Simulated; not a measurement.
A nudged elastic band was laid between two geometries of C2H8FNOSi (14 atoms, charge 0, multiplicity 1).

Theory: RKS PBE0-D4/def2-SVP.

```json
{
 "movable images": "5",
 "climbing image": "yes",
 "spring": "5.0 eV/Å²",
 "optimiser": "quadratic models (default)",
 "start path": "through a guess of the saddle point",
 "force threshold": "0.05 eV/Å",
 "iteration limit": "60",
 "end points": "relaxed"
}
```

First end point:

```xyz
14
Properties=species:S:1:pos:R:3
C -0.451 -1.580 0.618
Si 0.335 -0.003 0.006
N 1.073 -0.313 -1.515
O 1.414 0.626 1.119
C -0.948 1.387 -0.172
F -1.161 1.925 1.100
H 0.313 -2.332 0.873
H -1.130 -2.014 -0.132
H -1.035 -1.379 1.530
H 1.382 -1.252 -1.737
H 1.690 0.374 -1.933
H 1.004 1.292 1.682
H -0.583 2.195 -0.833
H -1.915 1.046 -0.579
```

Last end point:

```xyz
14
Properties=species:S:1:pos:R:3
C -0.451 -1.585 0.606
Si 0.335 -0.012 -0.015
N 0.956 -0.298 -1.593
O 1.506 0.557 1.035
C -0.919 1.414 -0.069
F -1.027 1.929 1.226
H -0.966 -1.395 1.560
H 0.307 -2.363 0.788
H -1.190 -1.979 -0.108
H 1.225 -1.239 -1.858
H 1.562 0.384 -2.035
H 1.157 1.224 1.639
H -0.585 2.228 -0.738
H -1.923 1.106 -0.410
```

(1) Which bonds break or form, and what moves?

(2) Give the energies along the band, and the barrier.

(3) What is the geometry of the highest image?

(4) What are the harmonic wavenumbers there?

Answers

(1) No bond is made or broken. The dihedral H8–C1–Si2–O4 goes from -178 to -56°. The two ends are copies of one structure, up to a mirror image or an exchange of like atoms.

(2) It converged. The highest image is number 3 of 0 to 6, 1.4 kcal/mol above the ends, which have the same energy within 2 meV. A vibrational analysis at the climbing image gives one clearly imaginary mode, 155i cm⁻¹: a first-order saddle point.

```csv
image,path coordinate (Å),energy (kcal/mol),dihedral H8–C1–Si2–O4 (°)
0,0.00,0.0,-178
1,0.59,0.3,-158
2,1.17,1.0,-138
3,1.76,1.4,-118
4,2.36,1.0,-97
5,2.97,0.3,-77
6,3.58,0.0,-56
```

(3) 
```xyz
14
Properties=species:S:1:pos:R:3
C -0.448 -1.602 0.614
Si 0.329 -0.012 -0.002
N 0.984 -0.299 -1.565
O 1.472 0.581 1.067
C -0.920 1.417 -0.098
F -1.053 1.952 1.185
H -0.037 -1.857 1.602
H -0.253 -2.450 -0.061
H -1.540 -1.505 0.719
H 1.257 -1.236 -1.833
H 1.577 0.392 -2.012
H 1.103 1.262 1.643
H -0.565 2.217 -0.772
H -1.918 1.111 -0.458
```

(4) 155i, 55, 137, 195, 218, 253, 281, 289, 369, 377, 428, 637, 701, 708, 765, 778, 843, 883, 892, 962, 1060, 1230, 1268, 1302, 1423, 1433, 1450, 1548, 3047, 3062, 3112, 3163, 3170, 3618, 3717, 3883 cm⁻¹.

The run took 2.3 min on 2 threads of Intel(R) Xeon(R) 6975P-C (Granite Rapids) (shared host), peak memory 0.35 GiB.
